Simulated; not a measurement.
Exchange energies: the exact (Fock) value of the Kohn-Sham orbitals and density-functional approximations, as 100 (|E| - |E exact|)/|E exact|, negative where the magnitude is too small. Species: Og [Rn] 5f14 6d10 7s2 7p6; N6+ 1s1. All-electron calculation, non-relativistic Kohn-Sham, LDA (Slater exchange, Perdew-Wang correlation), spin-polarised, spherical densities, point nucleus. Program: a radial shooting solver on a logarithmic mesh with Libxc functionals. Every spin shell is full or empty, so the densities are truly spherical. Functionals are evaluated on that one density, not self-consistently.

functional             Og       N6+
exact (hartree)  -645.651  -2.17067
LDA                 -3.22    -14.21
B88                 +0.01     -0.83
PBEsol              -1.57     -6.30
revPBE              -0.30     -0.58
PW91                0.00     -1.75
PW86                -0.54     -0.31
OPTX                +2.29     -0.57
AM05                -3.08    -11.00
revTPSS             -0.90     +0.02
SCAN                -0.09     +0.02
MS2                 -0.71     +0.03
Tao-Mo              -0.84     +0.03
TASK                -1.60     +0.02
MVS                 -0.03     +0.03

Run times: of two timed runs behind this, the shorter took 0.06 s of wall time and the longer 0.39 s, on one thread (processor not recorded).
